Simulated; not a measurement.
A geometry optimisation was started from the structure below. CH6F2Si2 (intended: SMILES F[SiH](F)C[SiH3]), torsions set: F1-Si2-C4-Si5 = 60 deg, Si2-C4-Si5-H9 = -60 deg.

```xyz
11

F      1.3516     0.8337    -1.7800
Si     0.6180     1.3595    -0.3552
F      0.0266     2.9245    -0.5690
C     -0.7851     0.2101     0.0939
Si    -0.1342    -1.5226     0.3454
H      1.6092     1.3587     0.7306
H     -1.5342     0.2065    -0.7243
H     -1.2642     0.5626     1.0303
H      0.4981    -1.9898    -0.8969
H      0.8594    -1.5229     1.4295
H     -1.2452    -2.4201     0.6957
```
Charge 0, spin multiplicity 1.

Task: Does this structure survive relaxation with PBE0/def2-TZVP, restricted, and what comes out?

Result: After 14 energy evaluations the energy has fallen by 8.46 kcal/mol and the intended bonds are there. The end point (C1): minimum. The set torsions now read 58, -67°.

Final geometry:
```xyz
11

F      1.3909     0.9489    -1.6331
Si     0.6138     1.4083    -0.3234
F     -0.0117     2.8349    -0.6451
C     -0.7174     0.2014     0.0670
Si    -0.1625    -1.5760     0.3281
H      1.6052     1.5878     0.7551
H     -1.4602     0.2235    -0.7384
H     -1.2220     0.5441     0.9780
H      0.3454    -2.1488    -0.9436
H      0.9214    -1.6263     1.3453
H     -1.3030    -2.3976     0.8102
```

Bonds are judged by distance (1.2 times the sum of covalent radii, 1.32 for bridging hydrogen, 1.5 where pieces are held stiffly; atoms across a flat four-ring of two O, N, S or halogen bridges, and doubly bridged s-block atoms, are not joined).
